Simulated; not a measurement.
Reactions of `O=C[SiH](O)O`.

Computed with an electronic-structure code on PBE0-D4/def2-TZVP structures; ΔE is electronic, products minus reactants. CBS: MP2 limit from def2 TZ/QZ plus the TZ coupled-cluster correction, frozen cores. This one scheme is used for every species. For Se outer-core shells are correlated without core-valence functions, which leaves a few kJ/mol of doubt a bond. Scalar relativity is left out up to krypton. One conformer a species, not always the lowest.

**Question.** Order these by ΔE at CCSD(T)/CBS, lowest first. (Best estimate.)
A. `O=C[SiH](O)O` + `C[SiH](F)S` → `C[SiH](F)S[SiH](O)O` + `C=O`
B. `O=C[SiH](O)O` + H–F → `O[SiH](O)F` + `C=O`
C. `O=C[SiH](O)O` + `O[SiH2]F` → `O=CO[SiH2]F` + `O[SiH2]O`
D. `O=C[SiH](O)O` + `O=C(S)[SeH]` → `O=C[Se]C(=O)S` + `O[SiH2]O`
E. `O=C[SiH](O)O` + NH₃ → `N[SiH](O)O` + `C=O`
F. `O=C[SiH](O)O` + `O[Si](O)(F)F` → `O[SiH](O)O[Si](O)(F)F` + `C=O`

**Answer.** B (-174.0 kJ/mol), F (-156.9 kJ/mol), A (-93.4 kJ/mol), E (-82.1 kJ/mol), C (-27.5 kJ/mol), D (-2.9 kJ/mol).

Largest T1 diagnostic: 0.017, for `O=C[Se]C(=O)S`.

Wall times of runs on species here: PBE0-D4/def2-TZVP vibrational analysis (13 runs), 1.2 s to 3.6 min each. They ran on 2 to 4 threads of various AMD EPYC, Arm Neoverse and Intel Xeon processors (where recorded). Some shared hosts; development build.
